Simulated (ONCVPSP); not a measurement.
## Cutoff test, neptunium, ONCV

```
Element                 : neptunium (Np)
Generator               : ONCVPSP 4.0.1
Type                    : optimised norm-conserving Vanderbilt (ONCV)
Functional              : revPBE
Relativity              : scalar-relativistic
Frozen core             : [Xe] 4f14 5d10
Valence charge          : 15
Reference configuration : 5f4 6s2 6p6 (charge +3)
Partial waves           : 6s: rc 1.70 bohr, ncon 4, nbas 7, qcut 4.2 1/bohr, 2 projectors, debl 2.1 Ha; 6p: rc 3.05 bohr, ncon 4, nbas 7, qcut 5 1/bohr, 3 projectors, debl 2.8 Ha; d scattering state at 0.03 Ha: rc 3.30 bohr, ncon 4, nbas 8, qcut 2.4 1/bohr, 2 projectors, debl 0.7 Ha; 5f: rc 1.45 bohr, ncon 4, nbas 8, qcut 10.1 1/bohr, 1 projector
Local potential         : polynomial inside 1.10 bohr (lpopt 5, dvloc0 -1 Ha)
Core correction         : polynomial model core, fcfact 0.45
```

In the s channel the program set the typed energies aside and used -2.679, 0.250 Ha. In the p channel the program set the typed energies aside and used -1.713, 0.050, 2.850 Ha. In the d channel the program set the typed energies aside and used -0.825, 0.250 Ha.

Question: For each optimised wave give the share of its norm inside rc, the residual kinetic energy above qcut (Ha) and the cutoffs (Ha) for errors of 10, 1, 0.1 and 0.01 mHa per electron.

Answer:

| wave | norm inside rc | residual KE | 10 mHa | 1 mHa | 0.1 mHa | 0.01 mHa |
| --- | --- | --- | --- | --- | --- | --- |
| 6s | 0.752 | 1.9e-02 | 13.1 | 37.4 | 44.8 | 63.5 |
| s projector 2 | 0.034 | 8.9e-03 | 8.6 | 19.8 | 41.5 | 49.4 |
| 6p | 0.975 | 3.3e-08 | 4.0 | 5.1 | 6.3 | 7.2 |
| p projector 2 | 0.179 | 1.1e-06 | 3.7 | 5.1 | 8.9 | 11.0 |
| p projector 3 | 0.085 | 1.0e-04 | 5.8 | 9.4 | 12.5 | 25.1 |
| d projector 1 | 0.824 | 3.0e-02 | 4.1 | 18.4 | 22.3 | 29.0 |
| d projector 2 | 0.149 | 5.5e-02 | 3.8 | 6.6 | 13.5 | 21.6 |
| 5f | 0.647 | 9.0e-05 | 38.1 | 44.8 | 51.8 | 121.8 |

The occupied waves need 45 Ha and 52 Ha for 1 and 0.1 mHa. Note: ghosts flagged at negative energy: s at -277.0 eV, d at -73.5 eV, p at -31.5 eV; GHOST(+) flagged for f at 59.5 eV. A true bound ghost makes a file unfit for plane-wave use. 2 of 4 tests not solved or not reliable.

The ONCVPSP run behind this took 9.5 s of wall time on one thread (processor not recorded).
